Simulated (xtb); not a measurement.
The aim was a calculation of cyclopentanone (C₅H₈O), singlet, geometry from GFN2-xTB, atoms displaced at random by about 0.06 Å a coordinate with GFN2-xTB (xtb).

xtb was given this input:
```
$ xtb mol.xyz --gfn 2 --chrg 0 --uhf 0 --hess --json

# file mol.xyz
14

O      0.89596207     1.97562887    -0.33656892
C      0.34172659     0.86030715    -0.21440817
C      1.10373961    -0.44162003     0.00931764
C      0.02025814    -1.57229549     0.02856601
C     -1.24003811    -0.92872237     0.55451822
C     -1.23003282     0.46782127     0.01915701
H      1.95594062    -0.59389118    -0.66305232
H      1.66821738    -0.43681075     0.98629054
H      0.45100473    -2.41774160     0.62986011
H     -0.06826344    -1.81512357    -1.08571658
H     -1.17963247    -0.87511244     1.59931660
H     -2.11719681    -1.34598783     0.14521760
H     -1.54608389     0.66225192    -1.05227368
H     -1.58340519     1.37592138     0.60590924
```

The log (banner, timings and long lists left out):

```
   ID    Z sym.   atoms
    1    8 O      1
    2    6 C      2-6
    3    1 H      7-14

           -------------------------------------------------
          |                Calculation Setup                |
           -------------------------------------------------

           -------------------------------------------------
          |                 G F N 2 - x T B                 |
           -------------------------------------------------

          ...................................................
          :                      SETUP                      :
          :.................................................:
          :  # basis functions                  32          :
          :  # atomic orbitals                  32          :
          :  # shells                           20          :
          :  # electrons                        34          :
          :  max. iterations                   250          :
          :  Hamiltonian                  GFN2-xTB          :
          :  restarted?                      false          :
          :  GBSA solvation                  false          :
          :  PC potential                    false          :
          :  electronic temp.          300.0000000     K    :
          :  accuracy                    1.0000000          :
          :  -> integral cutoff          0.2500000E+02      :
          :  -> integral neglect         0.1000000E-07      :
          :  -> SCF convergence          0.1000000E-05 Eh   :
          :  -> wf. convergence          0.1000000E-03 e    :
          :  Broyden damping             0.4000000          :
          :  net charge                          0          :
          :  unpaired electrons                  0          :
          ...................................................

 iter      E             dE          RMSdq      gap      omega  full diag
   1    -18.9709176 -0.189709E+02  0.415E+00    4.13       0.0  T
   2    -19.0135250 -0.426074E-01  0.219E+00    3.23       1.0  T
   3    -19.0198405 -0.631552E-02  0.154E+00    3.79       1.0  T
   4    -19.0268311 -0.699055E-02  0.206E-01    3.45       1.0  T
   5    -19.0270862 -0.255102E-03  0.916E-02    3.52       1.0  T
   6    -19.0271123 -0.261467E-04  0.394E-02    3.51       1.0  T
   7    -19.0271143 -0.196597E-05  0.143E-02    3.50       1.9  T
   8    -19.0271147 -0.376449E-06  0.267E-03    3.50      10.0  T
   9    -19.0271147  0.360749E-08  0.159E-03    3.51      16.8  T
[...]
         :: total energy             -18.816005673641 Eh    ::
[...]
   ------------------------------------------------------------------------
       1    106.61    -0.99277 ( 95.38%)    -0.83195 (  4.62%)    -0.98535
       2    283.01    -0.45183 ( 99.90%)    -0.54291 (  0.10%)    -0.45191
   ------------------------------------------------------------------------

   temp. (K)  partition function   enthalpy   heat capacity  entropy
                                   cal/mol     cal/K/mol   cal/K/mol   J/K/mol
 298.15  VIB   5.29                 1618.516     14.452      8.715
         ROT  0.125E+06              888.752      2.981     26.298
         INT  0.660E+06             2507.268     17.433     35.013
         TR   0.746E+27             1481.254      4.968     39.185
         TOT                        3988.5222    22.4014    74.1981   310.4449

       T/K    H(0)-H(T)+PV         H(T)/Eh          T*S/Eh         G(T)/Eh
   ------------------------------------------------------------------------
    298.15    0.635611E-02    0.122532E+00    0.352539E-01    0.872777E-01
   ------------------------------------------------------------------------

         :::::::::::::::::::::::::::::::::::::::::::::::::::::
         ::                  THERMODYNAMIC                  ::
         :::::::::::::::::::::::::::::::::::::::::::::::::::::
         :: total free energy         -18.728727947233 Eh   ::
         ::.................................................::
         :: total energy              -18.816005674056 Eh   ::
         :: zero point energy           0.116175525752 Eh   ::
         :: G(RRHO) w/o ZPVE           -0.028897798930 Eh   ::
         :: G(RRHO) contrib.            0.087277726823 Eh   ::
         :::::::::::::::::::::::::::::::::::::::::::::::::::::

           -------------------------------------------------
          | TOTAL ENERGY              -18.816005674056 Eh   |
          | TOTAL ENTHALPY            -18.693474033664 Eh   |
          | TOTAL FREE ENERGY         -18.728727947233 Eh   |
          | GRADIENT NORM               0.168027900892 Eh/α |
          | HOMO-LUMO GAP               3.504614478963 eV   |
           -------------------------------------------------
########################################################################
[WARNING] Runtime exception occurred
-1- hessian_numhess: Hessian on incompletely optimized geometry!
########################################################################

normal termination of xtb
```

Problem. What went wrong, and how is it mended?

Solution. --hess was run on a geometry that wasn't optimised. The run ends without an error, but with the wrong result: -18.81601 Eh against -18.85297 Eh for the correct input (23.20 kcal/mol). Signs: gap 3.50 eV in place of 4.01 eV; gradient norm 0.168 Eh/bohr in place of 0.000 Eh/bohr. Mend: use --ohess.
```diff
-$ xtb mol.xyz --gfn 2 --chrg 0 --uhf 0 --hess --json
+$ xtb mol.xyz --gfn 2 --chrg 0 --uhf 0 --ohess --json
```
